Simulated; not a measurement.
Correlation energies from several functionals, in hartree. Species: Sn4+ [Kr] 4d10; N [He] 2s2 2p3; Sr+ [Kr] 5s1; S+ [Ne] 3s2 3p3; Am2+ [Rn] 5f7. All-electron calculation, non-relativistic Kohn-Sham, exchange-only LDA, spin-polarised, spherical densities, point nucleus. Program: a radial shooting solver on a logarithmic mesh with Libxc functionals. Every spin shell is full or empty, so the densities are truly spherical. Functionals are evaluated on that one density, not self-consistently.

functional,Sn4+,N,Sr+,S+,Am2+
PW92,-4.5785,-0.42459,-3.4008,-1.1552,-9.9545
VWN5,-4.5989,-0.42699,-3.4162,-1.1612,-9.9940
PZ,-4.5768,-0.41906,-3.3988,-1.1498,-9.9583
PBE,-2.5445,-0.17708,-1.8228,-0.53938,-5.9371
PBEsol,-2.8741,-0.21330,-2.0835,-0.63401,-6.6230
PW91,-2.7526,-0.19536,-1.9792,-0.59443,-6.3597
AM05,-4.2701,-0.37827,-3.1455,-1.0463,-9.4166
OP (B88),-2.3531,-0.19229,-1.7449,-0.56251,-5.0364
revTPSS,-2.5728,-0.19039,-1.8509,-0.55950,-5.9779
SCAN,-2.5180,-0.17981,-1.8259,-0.53906,-5.9931
B95,-3.1213,-0.18921,-2.2059,-0.62809,-7.4223
Tao-Mo,-2.4595,-0.15083,-1.7438,-0.49310,-5.8227

Cost: 5 timed runs behind this took 0.09 to 0.34 s of wall time each (median 0.19 s), on one thread (processor not recorded).
